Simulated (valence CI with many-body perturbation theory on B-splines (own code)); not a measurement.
The numbers below are computed, except where a source is named.
Mt77+: magnetic and hyperfine properties of the levels

Level of theory: configuration interaction combined with many-body perturbation theory (CI+MBPT): four valence electrons over a frozen Dirac-Fock core [Ar] 3d10, a basis of 11 s, 11 p, 9 d, 7 f, 5 g, 2 h, 1 i functions for each j, with the one-electron correlation potential Σ1 (screened to all orders), the two-electron term Σ2, the three-electron term Σ3, Breit, model QED; selected single and double excitations, second order for the rest (own B-spline code, finite nucleus).

No measured spectrum was set against this ion. As an estimate, large intervals hold to a few tenths of a per cent, small ones and those within an open d or f shell to about a per cent.

A/g_I is the dipole constant over the nuclear g factor μ/I (μ in nuclear magnetons, uniformly magnetised nucleus), B/Q the quadrupole constant per barn. Both hold the static response of the core; the bare values leave it out. Large factors of s and p1/2 electrons are usually good to 5 to 10 %; those of open d and f shells near neutrality can be off by tens of per cent, and small factors of p3/2, d and f electrons come from cancelling terms and can be off by a factor of two or in sign, in half-filled shells by more. B is blank for J = 1/2, where it vanishes, and for nearly pure S terms. Energies count from the lowest level. Levels with J = 0 are left out.

Levels are named by their leading jj configuration (3d3/2^4 stands for four electrons in 3d with j = 3/2), which in mixed levels can hold well under half, so a name can repeat and another be missing. Letters in brackets count levels of one name in rising energy.

```tsv
Level	E (Ry)	g	A/g_I (MHz)	A/g_I bare	B/Q (MHz/b)	B/Q bare
(4s^2 4p1/2 4p3/2) J=1	59.16	1.489	-1460000	-1430000	323000	316000
(4s^2 4p1/2 4p3/2) J=2	59.65	1.154	2000000	1950000	623000	609000
(4s 4p1/2^2 4p3/2) J=2	73.99	1.498	4480000	4370000	628000	614000
(4s 4p1/2^2 4p3/2) J=1	75.72	1.119	-3830000	-3750000	342000	335000
(4s^2 4p1/2 4d3/2) J=2	79.95	0.750	1910000	1870000	135000	133000
(4s^2 4p1/2 4d3/2) J=1	82.46	0.840	-1750000	-1700000	69500	68700
(4s^2 4p1/2 4d5/2) J=2	92.20	1.279	-1100000	-1070000	88700	86800
(4s^2 4p1/2 4d5/2) J=3	92.37	1.099	1240000	1220000	97700	95600
(4s 4p1/2^2 4d3/2) J=1	94.94	0.471	-4130000	-4020000	60900	60300
(4s 4p1/2^2 4d3/2) J=2	95.48	1.102	4390000	4280000	120000	118000
(4s 4p1/2^2 4d5/2) J=3	106.86	1.326	2870000	2800000	96800	94600
(4s 4p1/2^2 4d5/2) J=2	107.88	1.039	-2780000	-2710000	78900	77200
(4s^2 4p1/2 4f5/2) J=3	114.06	0.812	1220000	1200000	36300	32300
(4s^2 4p1/2 4f5/2) J=2	114.90	0.880	-1160000	-1130000	16700	13800
(4s^2 4p1/2 4f7/2) J=3	118.11	1.193	-837000	-815000	25700	19800
(4s^2 4p1/2 4f7/2) J=4	118.16	1.072	914000	895000	24100	17500
(4s^2 4p3/2^2) J=2	119.30	1.313	263000	252000	27200	26600
(4s 4p1/2^2 4f5/2) J=2	129.09	0.648	-2820000	-2750000	11000	8140
(4s 4p1/2^2 4f5/2) J=3	129.30	1.050	2870000	2800000	15800	12300
(4s 4p1/2 4p3/2^2) J=2 [a]	132.44	1.548	2520000	2460000	72500	71000
(4s 4p1/2^2 4f7/2) J=4	132.89	1.244	2170000	2120000	10400	4120
(4s 4p1/2^2 4f7/2) J=3	133.39	1.023	-1920000	-1870000	9940	4480
(4s 4p1/2 4p3/2^2) J=3	133.69	1.304	4020000	3920000	11700	11400
(4s 4p1/2 4p3/2^2) J=1 [a]	135.37	1.302	3780000	3680000	-438000	-429000
(4s 4p1/2 4p3/2^2) J=2 [b]	135.45	1.082	111000	104000	-36000	-35400
(4s 4p1/2 4p3/2^2) J=1 [b]	135.66	1.327	2640000	2570000	370000	362000
(4s^2 4p3/2 4d3/2) J=2	141.23	1.049	115000	112000	-15100	-14800
(4s^2 4p3/2 4d3/2) J=3	141.37	1.065	241000	235000	748000	734000
(4s^2 4p3/2 4d3/2) J=1	141.49	1.081	271000	265000	-307000	-301000
(4p1/2^2 4p3/2^2) J=2	150.14	1.302	418000	403000	26600	26100
(4s^2 4p3/2 4d5/2) J=4	150.85	1.237	134000	131000	767000	750000
(4s^2 4p3/2 4d5/2) J=2	151.60	1.212	81300	80800	-425000	-416000
(4s 4p1/2 4p3/2 4d3/2) J=1 [a]	152.89	1.097	1470000	1430000	-296000	-290000
(4s^2 4p3/2 4d5/2) J=3	152.96	1.214	146000	143000	-61700	-60100
```

The calculation behind this took 3.5 min of wall time on one thread of Arm Neoverse V1. The host was shared with other jobs, which can slow a run.
